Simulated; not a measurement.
A set of 12 reactions (group exchange), with CCSD(T)/CBS values in kJ/mol:

```json
{"reaction": "`C[BH][GeH2][CH3]` + CH₃SH → `CBCS` + `[CH3][GeH3]`", "ΔE": "-36.4"}
{"reaction": "`C[CH](Cl)[SnH3]` + `CC1=CC1` → `[SnH3][CH2]C1=CC1` + `CCCl`", "ΔE": "-15.3"}
{"reaction": "`C[S][GaH][Cl]` + `N=CS` → `[SH][GaH][Cl]` + `CSC=N`", "ΔE": "-19.5"}
{"reaction": "`[CH3][In]([SiH3])[Cl]` + `NC(F)(F)S` → `NC(F)([SiH3])S` + `[CH3][In]([F])[Cl]`", "ΔE": "-61.3"}
{"reaction": "`[GaH2][SeH]` + `[CH3][AlH][CH]=N` → `[CH3][AlH][C](=N)[SeH]` + `[GaH3]`", "ΔE": "126.2"}
{"reaction": "`[GeH3][TeH]` + `CC(O)O` → `CC(O)(O)[TeH]` + GeH₄", "ΔE": "109.3"}
{"reaction": "`C[B](F)[GeH3]` + `[CH3][AlH2]` → `[CH3][AlH][B](F)[GeH3]` + CH₄", "ΔE": "46.9"}
{"reaction": "`F[SiH]([AlH2])S` + `[AlH2][Cl]` → `F[SiH]([AlH2])[AlH][Cl]` + H₂S", "ΔE": "48.4"}
{"reaction": "`C=N[SiH](O)Br` + `[GaH3]` → `C=N[SiH](O)[GaH2]` + HBr", "ΔE": "103.1"}
{"reaction": "`N#CC[SiH3]` + `C=CCSC=C` → `C=CSC[SiH3]` + `C=CCC#N`", "ΔE": "11.5"}
{"reaction": "`N[Si]1(F)CS1` + `CCN[SiH3]` → `F[Si]1([SiH3])CS1` + `CCNN`", "ΔE": "268.6"}
{"reaction": "`C[SiH2][SiH](C)Cl` + `[AlH3]` → `C[SiH2][SiH]([AlH2])Cl` + CH₄", "ΔE": "-9.5"}
```

Gas-phase electronic energies from the program, PBE0-D4/def2-TZVP geometries. CBS: MP2 limit from def2 TZ/QZ plus the TZ coupled-cluster correction, frozen cores. This one scheme is used for every species. DFT in def2-TZVPP. B3LYP here is the variant with VWN-RPA as its local correlation; programs differ in this. def2 core potentials past Kr. For Br, Ga, Ge, In, Se, Sn, Te outer-core shells are correlated without core-valence functions, which leaves a few kJ/mol of doubt a bond. Scalar relativity is left out up to krypton. Each species was taken in one conformer, which may not be the lowest. Close contacts that the SMILES don't draw, and that count in the energies: S···B 2.15 Å in `CBCS`; S···Al 2.53 Å in `F[SiH]([AlH2])S`; Cl···Al 2.51 Å in `F[SiH]([AlH2])[AlH][Cl]`.

Question: Give the mean, mean absolute and largest difference (level minus CCSD(T)/CBS, kJ/mol) for: PBE-D4, PBE0-D4, B3LYP-D4, B2PLYP, PBE, PBE0, HF/def2-TZVPP, MP2/def2-TZVPP, SCS-MP2/def2-TZVPP, HF/def2-QZVPP, MP2/def2-QZVPP, SCS-MP2/def2-QZVPP, HF/CBS(def2), MP2/CBS(def2). (An estimate is asked.)

Answer: The calculation gave: 
```json
{"level": "PBE-D4", "mean": "-8.0", "mean absolute": "11.2", "largest": "-38.2"}
{"level": "PBE0-D4", "mean": "-2.8", "mean absolute": "7.4", "largest": "-23.3"}
{"level": "B3LYP-D4", "mean": "-1.4", "mean absolute": "3.4", "largest": "-9.5"}
{"level": "B2PLYP", "mean": "1.5", "mean absolute": "2.6", "largest": "5.5"}
{"level": "PBE", "mean": "-6.5", "mean absolute": "10.2", "largest": "-38.8"}
{"level": "PBE0", "mean": "-1.4", "mean absolute": "7.5", "largest": "24.9"}
{"level": "HF/def2-TZVPP", "mean": "13.0", "mean absolute": "14.3", "largest": "30.2"}
{"level": "MP2/def2-TZVPP", "mean": "2.2", "mean absolute": "5.7", "largest": "13.1"}
{"level": "SCS-MP2/def2-TZVPP", "mean": "2.7", "mean absolute": "4.2", "largest": "10.3"}
{"level": "HF/def2-QZVPP", "mean": "12.8", "mean absolute": "14.2", "largest": "29.7"}
{"level": "MP2/def2-QZVPP", "mean": "2.3", "mean absolute": "6.2", "largest": "15.8"}
{"level": "SCS-MP2/def2-QZVPP", "mean": "2.8", "mean absolute": "4.9", "largest": "13.2"}
{"level": "HF/CBS(def2)", "mean": "12.8", "mean absolute": "14.2", "largest": "29.7"}
{"level": "MP2/CBS(def2)", "mean": "2.4", "mean absolute": "6.2", "largest": "16.5"}
```

The largest T1 diagnostic in the set is 0.014, for `[CH3][In]([F])[Cl]` (customary mark 0.02).

CCSD(T)/CBS is a level of theory with its own doubt, and the functionals carry their triple-zeta basis error, so these figures describe this set and don't rank the functionals.

Wall times of runs on species here (2 to 14 atoms): PBE-D4/def2-TZVPP single point (46 runs), 0.2 to 9.5 s each on 2 to 4 threads, plus one NVIDIA H100 GPU for 3 of the runs; PBE0-D4/def2-TZVPP single point (46 runs), 0.25 to 10 s each on 2 to 4 threads, plus one NVIDIA H100 GPU for 3 of the runs; CCSD(T)/def2-QZVPP single point (11 runs), 4.3 s to 6.2 min each on 2 to 4 threads, plus one NVIDIA H100 GPU for 2 of the runs; MP2/def2-QZVPP single point (35 runs), 3.1 to 61 s each on 2 to 4 threads, plus one NVIDIA H100 GPU for 4 of the runs; CCSD(T)/def2-TZVPP single point (46 runs), 0.3 s to 22 min each on 2 to 4 threads, plus one NVIDIA H100 GPU for 5 of the runs; PBE0-D4/def2-TZVP vibrational analysis (33 runs), 1.7 s to 5 min each on 2 to 4 threads, plus one NVIDIA H100 GPU for one of the runs. They ran on various AMD EPYC, Arm Neoverse and Intel Xeon processors (where recorded). Some hosts and some GPUs were shared, so the times are rough. The program was a development build.
